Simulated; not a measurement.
`O=C[SiH]([SiH3])S` + `CC(C)=O` → `CC(=O)CC=O` + `[SiH3][SiH2]S`  (formal exchange of groups at a C–Si bond)

Computed with an electronic-structure code on PBE0-D4/def2-TZVP structures; ΔE is electronic, products minus reactants. CCSD(T)/CBS is the MP2 limit (def2-TZVPP, def2-QZVPP) plus CCSD(T) − MP2 in def2-TZVPP, frozen cores. DFT in def2-TZVPP. Each species was taken in one conformer, which may not be the lowest.

Problem. Is it downhill or uphill in electronic energy at CCSD(T)/CBS, and by how much? (An estimate is asked.)

Solution. The program gave: Uphill: ΔE = +4.0 kJ/mol.

Problem. What do these levels give: r2SCAN-D4, r2SCAN0-D4, ωB97M-V, PBE-QIDH, PBE, r2SCAN0, LC-ωPBE, CCSD(T)/def2-SVP, MP2/def2-TZVPP, CCSD/def2-TZVPP, MP2/def2-QZVPP, SCS-MP2/def2-QZVPP? (Best estimate.)

Solution. Computed: r2SCAN-D4 4.8, r2SCAN0-D4 1.4, ωB97M-V 3.1, PBE-QIDH -0.4, PBE 7.3, r2SCAN0 0.8, LC-ωPBE -1.1, CCSD(T)/def2-SVP -6.2, MP2/def2-TZVPP 0.9, CCSD/def2-TZVPP -2.1, MP2/def2-QZVPP 2.8, SCS-MP2/def2-QZVPP 0.4 kJ/mol.

Largest T1 diagnostic among the species: 0.015.

The D4 term adds +3.1 kJ/mol with B3LYP and +1.7 kJ/mol with PBE0; it sums over pairs of atoms, weighted by their polarisabilities, and B3LYP, whose exchange is more repulsive, gets the larger term. From BLYP to BHLYP (50 % exact exchange), in def2-TZVPP and without D4, ΔE moves by −9.7 kJ/mol.

B3LYP here is the variant with VWN-RPA as its local correlation; programs differ in this.

Wall-clock times of runs on species here (9 to 12 atoms): LC-wPBE/def2-TZVPP single point (3 runs), 1.5 to 3.1 s each; r2SCAN-D4/def2-TZVPP single point (4 runs), 2.6 to 6 s each; MP2/def2-QZVPP single point (4 runs), 17 to 29 s each; PBE0-D4/def2-TZVP vibrational analysis (4 runs), 1.7 to 2.3 min each. They ran on 2 to 4 threads of various Arm Neoverse and Intel Xeon processors (where recorded). Some hosts were shared with other jobs. The program was a development build.
